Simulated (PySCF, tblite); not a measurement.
Isomers of C7H10F2, one GFN2-xTB conformer each. Single-point energies are computed at PBE0/pcSseg-1 (PySCF, gas phase, no added dispersion term), electronic only.

```
                   SMILES  GFN2-xTB relative energy (kJ/mol)
  F[C@]12CCC[C@](F)(C1)C2                                0.0
C[C@@]1(F)C=C[C@@H](F)CC1                               37.6
   FC[C@@H]1C=CCC[C@@H]1F                               49.9
  CC1=C[C@@H](F)CC[C@H]1F                               33.2
     C[C@@]1(F)CCC=C(F)C1                               15.7
         CCCC1=CC(F)(F)C1                              125.3
      C=C(C)/C(C)=C/C(F)F                              146.6
```

Conformers: `[CH3:1][C@@:2]1([F:3])[CH:4]=[CH:5][C@@H:6]([F:7])[CH2:8][CH2:9]1` with C1–C2–C4–C5 113°, C4–C5–C6–F7 -140°, C5–C6–C8–C9 48°, C6–C8–C9–C2 -62°; `[F:1][CH2:2][C@@H:3]1[CH:4]=[CH:5][CH2:6][CH2:7][C@@H:8]1[F:9]` with F1–C2–C3–C4 -67°, C2–C3–C4–C5 -136°, C4–C5–C6–C7 -17°, C5–C6–C7–C8 47°, C6–C7–C8–F9 59°; `[CH3:1][C:2]1=[CH:3][C@@H:4]([F:5])[CH2:6][CH2:7][C@H:8]1[F:9]` with C2–C3–C4–F5 -142°, C3–C4–C6–C7 51°, C4–C6–C7–C8 -64°, C6–C7–C8–F9 -77°; `[CH3:1][C@@:2]1([F:3])[CH2:4][CH2:5][CH:6]=[C:7]([F:8])[CH2:9]1` with C1–C2–C4–C5 64°, C2–C4–C5–C6 45°, C4–C5–C6–C7 -14°, C6–C7–C9–C2 -16°; `[CH3:1][CH2:2][CH2:3][C:4]1=[CH:5][C:6]([F:7])([F:8])[CH2:9]1` with C1–C2–C3–C4 -65°, C2–C3–C4–C5 116°; `[CH2:1]=[C:2]([CH3:3])/[C:4]([CH3:5])=[CH:6]/[CH:7]([F:8])[F:9]` with C1–C2–C4–C5 20°, C4–C6–C7–F8 -63°.

**Question.** What does PBE0/pcSseg-1 give for the same structures?

**Answer.** 
| SMILES | PBE0/pcSseg-1 E (Eh) | PBE0/pcSseg-1 (kJ/mol) | GFN2-xTB (kJ/mol) | point group |
| --- | --- | --- | --- | --- |
| C[C@@]1(F)CCC=C(F)C1 | -471.88010 | 0.0 | 15.7 | C1 |
| CC1=C[C@@H](F)CC[C@H]1F | -471.87389 | 16.3 | 33.2 | C1 |
| C[C@@]1(F)C=C[C@@H](F)CC1 | -471.87370 | 16.8 | 37.6 | C1 |
| F[C@]12CCC[C@](F)(C1)C2 | -471.87181 | 21.8 | 0.0 | Cs |
| FC[C@@H]1C=CCC[C@@H]1F | -471.86680 | 34.9 | 49.9 | C1 |
| C=C(C)/C(C)=C/C(F)F | -471.84406 | 94.6 | 146.6 | C1 |
| CCCC1=CC(F)(F)C1 | -471.84277 | 98.0 | 125.3 | C1 |

GFN2-xTB puts F[C@]12CCC[C@](F)(C1)C2 lowest instead; measured from each level's own lowest isomer, the values differ by up to 52.0 kJ/mol (C=C(C)/C(C)=C/C(F)F: 146.6 against 94.6). As drawn, the highest has a four-membered ring and two fluorines on one carbon, which the lowest lacks. Neighbours about 10 kJ/mol apart or less (CC1=C[C@@H](F)CC[C@H]1F and C[C@@]1(F)C=C[C@@H](F)CC1; C[C@@]1(F)C=C[C@@H](F)CC1 and F[C@]12CCC[C@](F)(C1)C2; C=C(C)/C(C)=C/C(F)F and CCCC1=CC(F)(F)C1) can change places with a better method, another conformer or zero-point energy.

**Question.** Which frontier levels, dipoles and rotational constants go with these structures?

**Answer.** 
```json
{"SMILES": "C[C@@]1(F)CCC=C(F)C1", "HOMO (eV, PBE0/pcSseg-1)": "-7.17", "LUMO (eV)": "0.51", "dipole (D)": "1.79", "A, B, C (MHz)": "2451, 1319, 1063"}
{"SMILES": "CC1=C[C@@H](F)CC[C@H]1F", "HOMO (eV, PBE0/pcSseg-1)": "-7.59", "LUMO (eV)": "-0.20", "dipole (D)": "2.59", "A, B, C (MHz)": "2352, 1331, 979.6"}
{"SMILES": "C[C@@]1(F)C=C[C@@H](F)CC1", "HOMO (eV, PBE0/pcSseg-1)": "-7.87", "LUMO (eV)": "-0.25", "dipole (D)": "0.77", "A, B, C (MHz)": "3187, 1085, 1002"}
{"SMILES": "F[C@]12CCC[C@](F)(C1)C2", "HOMO (eV, PBE0/pcSseg-1)": "-8.75", "LUMO (eV)": "1.15", "dipole (D)": "2.00", "A, B, C (MHz)": "2460, 1633, 1189"}
{"SMILES": "FC[C@@H]1C=CCC[C@@H]1F", "HOMO (eV, PBE0/pcSseg-1)": "-7.29", "LUMO (eV)": "0.35", "dipole (D)": "2.14", "A, B, C (MHz)": "2740, 1226, 982.8"}
{"SMILES": "C=C(C)/C(C)=C/C(F)F", "HOMO (eV, PBE0/pcSseg-1)": "-7.08", "LUMO (eV)": "-1.21", "dipole (D)": "2.66", "A, B, C (MHz)": "2955, 892.6, 725.8"}
{"SMILES": "CCCC1=CC(F)(F)C1", "HOMO (eV, PBE0/pcSseg-1)": "-7.77", "LUMO (eV)": "-0.25", "dipole (D)": "3.29", "A, B, C (MHz)": "3471, 882.5, 809.9"}
```

**Question.** What happens when harmonic zero-point energies from GFN2-xTB frequencies are added?

**Answer.** 
```csv
SMILES,ZPE (kJ/mol),electronic (kJ/mol),with ZPE (kJ/mol)
C[C@@]1(F)CCC=C(F)C1,406.0,0.0,0.0
CC1=C[C@@H](F)CC[C@H]1F,405.8,16.3,16.1
C[C@@]1(F)C=C[C@@H](F)CC1,405.3,16.8,16.0
F[C@]12CCC[C@](F)(C1)C2,413.2,21.8,28.9
FC[C@@H]1C=CCC[C@@H]1F,407.4,34.9,36.2
C=C(C)/C(C)=C/C(F)F,395.9,94.6,84.5
CCCC1=CC(F)(F)C1,402.3,98.0,94.3
```

The zero-point energies span 17.3 kJ/mol. The lowest isomer stays, but the order above it changes.

Wall time of the runs with 19 atoms in the input: PBE0/pcSseg-1 NMR shielding in PySCF (7 runs), 34 to 84 s each. They ran on one thread of various Arm Neoverse processors. The hosts were shared with other jobs, which can slow a run.
